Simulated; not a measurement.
Reactions of C2H4F2OSi, SMILES `O=C([SiH3])C(F)F`.

Program: an electronic-structure code. Geometries: PBE0-D4/def2-TZVP. ΔE: electronic, gas phase. CBS: MP2 limit from def2 TZ/QZ plus the TZ coupled-cluster correction, frozen cores. This one scheme is used for every species. Double bonds are as drawn, so ΔE can hold a change between cis and trans. For Ge outer-core shells are correlated without core-valence functions, which leaves a few kJ/mol of doubt a bond. Scalar relativity is left out up to krypton. Each species was taken in one conformer, which may not be the lowest.

Question: Order these by ΔE at CCSD(T)/CBS, lowest first. (Best estimate.)
A. `O=C([SiH3])C(F)F` + `C[CH2][Al]([OH])[F]` → `[OH][Al]([F])[CH2][SiH3]` + `CC(=O)C(F)F`
B. `O=C([SiH3])C(F)F` + `C/N=C(/C)Cl` → `C/C(Cl)=N\[SiH3]` + `CC(=O)C(F)F`
C. `O=C([SiH3])C(F)F` + `[CH3][GeH]([NH2])[F]` → `[NH2][GeH]([F])[SiH3]` + `CC(=O)C(F)F`
D. `O=C([SiH3])C(F)F` + NH₃ → `NC(=O)[SiH3]` + `FCF`

Answer: B (-100.7 kJ/mol), A (-77.4 kJ/mol), D (-53.6 kJ/mol), C (-18.7 kJ/mol).

Largest T1 diagnostic: 0.016, for `NC(=O)[SiH3]`.

Wall-clock times of runs on species here (4 to 11 atoms): PBE0-D4/def2-TZVP relaxation (11 runs), 2.4 to 41 s each; PBE0-D4/def2-TZVP vibrational analysis (8 runs), 7 s to 3.1 min each. They ran on 2 to 4 threads of various AMD EPYC and Arm Neoverse processors (where recorded). Some hosts were shared with other jobs. The program was a development build.
